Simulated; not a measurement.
Ra XXVIII, 61 electrons, occupied as [Kr] 4d10 4f14 5s1. Calculated with a radial shooting solver on a logarithmic mesh with Libxc functionals: Dirac Kohn-Sham, PBE, spin-unpolarised, spherical densities, finite nucleus; Fermi nuclear charge, rms radius 5.7211 fm. Some entries of the table are withheld. Estimate them.

orbital  occ.  eigenvalue (hartree)  r(max) (bohr)
1s1/2       2             -3845.863       0.008784
2s1/2       2             -728.1023        0.05189
2p1/2       2             -702.6931            (1)
2p3/2       4             -589.5819            (2)
3s1/2       2             -200.1362         0.1461
3p1/2       2             -188.4901         0.1355
3p3/2       4             -162.6684         0.1523
3d3/2       4             -143.7635         0.1175
3d5/2       6             -138.3939         0.1220
4s1/2       2             -68.10676         0.3253
4p1/2       2             -62.89009         0.3214
4p3/2       4             -56.18557         0.3540
4d3/2       4             -47.72708            (3)
4d5/2       6             -46.45824            (4)
4f5/2       6             -35.37474         0.3004
4f7/2       8             -35.04608         0.3045
5s1/2       1             -31.81059         0.6543

Answer. 
(1) 2p1/2 r(max) (bohr): 0.03742
(2) 2p3/2 r(max) (bohr): 0.04584
(3) 4d3/2 r(max) (bohr): 0.3420
(4) 4d5/2 r(max) (bohr): 0.3514

Cost: the run behind this needed 0.17 s on one thread (processor not recorded).
